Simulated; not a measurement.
Ideal-gas functions of CH$_{5}$BrOSn, SMILES `[CH3][SnH]([OH])[Br]` at 800 K and 1 bar, from a frequency run at PBE0-D4/def2-TZVP.

Molar mass 231.67 g/mol, point group C1 (symmetry number 1), electronic degeneracy 1, moments of inertia 120.342, 409.339, 469.088 u Å². Harmonic wavenumbers (cm⁻¹, unscaled): 52, 101, 128, 150, 187, 253, 531, 555, 572, 632, 773, 791, 854, 1230, 1446, 1448, 1940, 3075, 3176, 3182, 3895.

Use S(trans) = R[1.5 ln M + 2.5 ln T − 1.1517]; rotational temperatures θ = 24.2544 K / I; S(rot) = R[ln(√π/σ · √(T³/θAθBθC)) + 1.5]; for each mode x = 1.438777 ν̃/T, S = R[x/(eˣ − 1) − ln(1 − e⁻ˣ)] and H = RT x/(eˣ − 1); 1 cm⁻¹ = 0.0119627 kJ/mol; R = 8.31446 J/(mol·K).

Q: By hand: the entropy, in J/(mol·K).

A: Translation 197.3. Rotation: θ = 0.2015, 0.0593, 0.0517 K, giving 131.3. Vibration, mode by mode: 28.02, 22.51, 20.54, 19.23, 17.41, 14.93, 9.01, 8.67, 8.44, 7.68, 6.21, 6.05, 5.52, 3.22, 2.38, 2.37, 1.17, 0.22, 0.19, 0.18, 0.06, in all 184.0. Electronic 0.0. Sum 512.6 J/(mol·K).

Q: By hand: H − E and G − E in kJ/mol, counted from the electronic energy.

A: Zero-point energy ½ × 24971 × 0.0119627 = 149.4; thermal vibration 64.8; translation, rotation and pV give 4 RT = 26.6. H − E = 240.8 kJ/mol, and G − E = 240.8 − 800 × 512.6/1000 = -169.3 kJ/mol.

Vibration gives 36 % of the entropy, 71.1 J/(mol·K) of it from the modes under 150 cm⁻¹: soft modes count most, and the harmonic formula is weakest for them. The sum counts one conformer and one mirror image; others add a mixing term.

Wall times of runs on this molecule (9 atoms): PBE0-D4/def2-TZVP relaxation, 1.7 min; PBE0-D4/def2-TZVP vibrational analysis, 2 min. They ran on 4 threads of Intel Xeon Platinum 8488C. The hosts were shared, and the program was a development build.
